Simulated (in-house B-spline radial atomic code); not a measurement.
Configurations of Es6+, with energies counted from [Rn] 5f7. All numbers are computed (Dirac-Hartree-Fock, average of configuration; Fermi nucleus of rms radius 5.85048 fm) with an all-electron radial atomic-structure program (B-spline basis), not measured. Energies include first-order Breit, QED and recoil terms.

Occupations are held fixed; configurations that lie above the ionisation limit could autoionise.

```csv
configuration,E - E(ref) (eV),highest orbital,its <r> (bohr)
[Xe] 4f14 5d10 5f8 6s2 6p5,15.184,5f7/2,1.005
[Rn] 5f6 10d1,81.205,10d5/2,11.27
[Rn] 5f6 8g1,82.682,8g7/2,11.54
[Xe] 4f14 5d9 5f7 5g1 6s2 6p6,206.32,5g7/2,3.637
[Xe] 4f14 5d9 5f7 6s2 6p6 8g1,222.88,8g7/2,11.51
[Xe] 4f14 5d9 5f7 6s2 6p6 9g1,225.18,9g7/2,15.04
```

(1) Order these further configurations by energy, lowest first.
A. [Xe] 4f14 5d9 5f7 6s2 6p6 7s1
B. [Rn] 5f6 6g1
C. [Xe] 4f14 5d10 5f7 6s2 6p5 6g1
D. [Xe] 4f14 5d10 5f7 6s2 6p5 9g1
E. [Rn] 5f6 7p1

(2) How far above the reference does [Xe] 4f14 5d10 5f7 6s2 6p5 7g1 lie?

(3) How far above the reference does [Rn] 5f6 10s1 lie?

## Answers

(1) E (44.38 eV), B (74.288 eV), C (86.381 eV), D (97.043 eV), A (173.35 eV).

(2) 91.436 eV; its least bound orbital is 7g7/2 with <r> = 8.498 bohr.

(3) 77.293 eV; its least bound orbital is 10s1/2 with <r> = 8.836 bohr.

Time and hardware: 14 timed runs behind this took 1.8 to 2.8 s of wall time each (median 2.2 s), on one thread (processor not recorded).
